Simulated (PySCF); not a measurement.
## Does the structure fit the spectrum?

A compound C6H7NO2 gives the data below (simulated from a calculation) and was assigned the structure `COc1cccc[n+]1[O-]`.

$^{13}$C{$^{1}$H} NMR (computed): δ 173.0 (C), 171.7 (C), 154.7 (CH), 108.8 (CH), 98.4 (CH), 55.9 (CH3).

$^{1}$H NMR (600 MHz, computed): δ 8.33 (d, 1H), 6.57 (d, 1H), 6.02 (s, 1H), 4.59 (br s, 1H), 4.10 (s, 3H).

No solvent, non-relativistic, single conformer, fast rotation and ring inversion assumed for equivalent nuclei. Shieldings: GIAO PBE0/pcSseg-1; geometry: GFN2-xTB; PySCF 2.14.

δ = σ(ref) − σ, references computed at the same level: $^{1}$H, $^{13}$C vs TMS.

(1) Compare with the shifts computed for the proposed structure, pairing carbons in order of shift.

(2) Which isomer fits?

Answers

(1) Atom-mapped SMILES (the numbers label the heavy atoms): `[CH3:1][O:2][c:3]1[cH:4][cH:5][cH:6][cH:7][n+:8]1[O-:9]` (H(Xn): hydrogen on atom n).

| atom | computed for proposal | given list | difference |
| --- | --- | --- | --- |
| C3 | 164.1 | 173.0 | -8.9 |
| C7 | 147.5 | 171.7 | -24.2 |
| C5 | 128.2 | 154.7 | -26.5 |
| C6 | 123.0 | 108.8 | +14.2 |
| C4 | 121.5 | 98.4 | +23.1 |
| C1 | 61.9 | 55.9 | +6.0 |

The rms difference is 18.9 ppm and the largest -26.5 ppm at C5 (aromatic CH). The carbon types in order of shift don't match either: C, CH, CH, CH, CH, CH3 for the proposal against C, C, CH, CH, CH, CH3 in the data. The proposal doesn't fit.

(2) SMILES OC1=CC(OC)=NC=C1.

- Carbon types of the structure: 2 × C, 3 × CH, 1 × CH3, leaving 1 H on heteroatoms.
- δC 173.0, 171.7: aromatic carbon bearing oxygen; the electronegative substituent deshields the carbon that carries it.
- δC 154.7: aromatic CH next to a ring nitrogen; the adjacent pyridine-type nitrogen withdraws density from it.
- δC 108.8, 98.4: aromatic CH; π donation from the O or N substituent raises the electron density at positions ortho and para to it.
- δH 8.33: hydrogen on an aromatic CH next to a ring nitrogen; ring current plus the neighbouring ring nitrogen.

Other isomers checked: O=CNC1=C[C@H](C=O)C1 (rms 25.5 ppm).

The shifts were computed for this structure.

OH and NH positions are those of a molecule without intermolecular hydrogen bonds; in solution they move with solvent, concentration and temperature, and exchange usually removes their couplings. Shifts are as computed. Against solution values, carbons near 30 ppm lie about +3 ppm off and those near 130 ppm about +5 ppm. Of 1211 compounds with measured shifts, 218 miss one by over three times the rms of a fit or turn the order of signals round; such compounds aren't used in these exercises. No couplings were computed; multiplicities are counted from neighbouring protons, with m where these are inequivalent, close in shift, in a saturated or five-membered ring or joined by F or P, and br s for small geminal =CH2 splittings.

Run times: 3 timed runs behind this (PBE0/pcSseg-1 NMR shielding; inputs of 16 atoms) took 20 to 30 s of wall time each, on one thread of various Arm Neoverse and Intel Xeon processors. The hosts were shared with other jobs.
